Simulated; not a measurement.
All-electron atom: the iron ion Fe4+ in [Ar] 3d4 (the NIST ground configuration). Method: Dirac Kohn-Sham, exchange-only LDA, spin-unpolarised, spherical densities, finite nucleus; open shells are shared between the two j in proportion to 2j + 1; Fermi nuclear charge, rms radius 3.7377 fm; computed with a radial shooting solver on a logarithmic mesh with Libxc functionals.

Normalised radial functions P(r) = r R(r) (large component), r in bohr:

```
   r/bohr * 3p3/2 (the largest magnitude, 1.14, reaches the edge; | marks zero)
  0.00561                             *
 0.008042                             *
  0.01143                             |*
  0.01639                             |*
   0.0233                             | *
  0.03314                             |  *
   0.0475                             |     *
  0.06753                             |        *
   0.0968                             |            *
   0.1376                             |              *
   0.1973                             |           *
   0.2805                             | *
   0.3989                *            |
   0.5717   *                         |
   0.8129  *                          |
    1.165           *                 |
    1.657                      *      |
    2.375                            *|
    3.377                             *
```

3p3/2: eigenvalue -115.39 eV, 1 radial node at r = 0.298 bohr, <r> = 0.834 bohr, 90 % of the charge inside 1.28 bohr.

The calculation behind this took 0.08 s (wall time) on one thread (processor not recorded).
